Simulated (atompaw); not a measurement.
Scattering properties, PAW (atompaw) potential for As (Z = 33)

arsenic, PAW, made with atompaw 4.2.0.5 (PBEsol, scalar-relativistic). Core [Ar], reference 3d10 4s1 4p4. Waves: 4s (bound): rc 1.40 bohr; 4s channel at -0.75 Ry: rc 1.40 bohr; 4p (bound): rc 1.40 bohr; 4p channel at 4.75 Ry: rc 1.40 bohr; 3d (bound): rc 1.20 bohr; 3d channel at -0.3 Ry: rc 1.40 bohr. Local part: troulliermartins scheme with l = 3 at 0 Ry, radius 1.30 bohr. Core correction: smooth core density matched at 1.10 bohr. Augmentation charge: besselshape compensation charge, radius 1.35 bohr; PAW radius 1.40 bohr; waves and projectors: custom rrkj vanderbiltortho.

The phase is arctan(r·u′/u) with u = r·R(r), unwrapped; energies in Ry, scanned from -5 to 5 Ry. A pole is an energy at which the radial function vanishes at the test radius. The pseudo phase is shifted by a multiple of π to meet the all-electron one at the reference energy, and phase errors are pseudo minus all-electron; the curves can meet again beyond the range given. Levels narrower than the energy grid can be missing from the lists of poles.

Problem. For each channel, where are the poles, and over which energies does the pseudopotential scatter like the atom?

Solution.

```csv
channel,radius (bohr),reference energy (Ry),"poles, all-electron","poles, pseudo",unbroken range about the reference energy with phases within 0.05 rad,phase error 1 Ry above the reference energy (rad)
s,1.40,-1.13,none,none,the whole range,-0.000
p,1.40,-0.43,none,-2.21,above -2.0,+0.002
d,1.40,-3.11,-2.55,-2.56,below 2.8,-0.001
```

Note: ghost states, extra bound levels that the all-electron valence spectrum of the same l lacks: s at -128.8 eV, p at -30.5 eV. A true bound ghost makes a file unfit for plane-wave use.

Phases in the s channel:

```tsv
E (Ry)	all-electron	pseudo
-5.00	1.162	1.163
-4.76	1.147	1.148
-4.52	1.131	1.131
-4.28	1.113	1.114
-4.04	1.094	1.094
-3.80	1.073	1.073
-3.56	1.049	1.049
-3.32	1.022	1.022
-3.08	0.992	0.993
-2.84	0.959	0.959
-2.60	0.921	0.921
-2.36	0.877	0.877
-2.12	0.828	0.828
-1.88	0.770	0.770
-1.64	0.703	0.703
-1.40	0.626	0.626
-1.16	0.536	0.536
-0.92	0.432	0.431
-0.68	0.312	0.312
-0.44	0.179	0.179
-0.20	0.033	0.033
0.04	-0.119	-0.119
0.28	-0.272	-0.272
0.52	-0.417	-0.417
0.76	-0.552	-0.552
1.00	-0.672	-0.672
1.24	-0.777	-0.776
1.48	-0.867	-0.867
1.72	-0.946	-0.945
1.96	-1.013	-1.012
2.20	-1.071	-1.071
2.44	-1.121	-1.121
2.68	-1.165	-1.165
2.92	-1.203	-1.203
3.16	-1.237	-1.237
3.40	-1.267	-1.267
3.64	-1.294	-1.294
3.88	-1.319	-1.318
4.12	-1.340	-1.340
4.36	-1.360	-1.360
4.60	-1.378	-1.378
4.84	-1.395	-1.395
```

Timing: the atompaw run behind this took 5.9 s of wall time on one thread (processor not recorded).
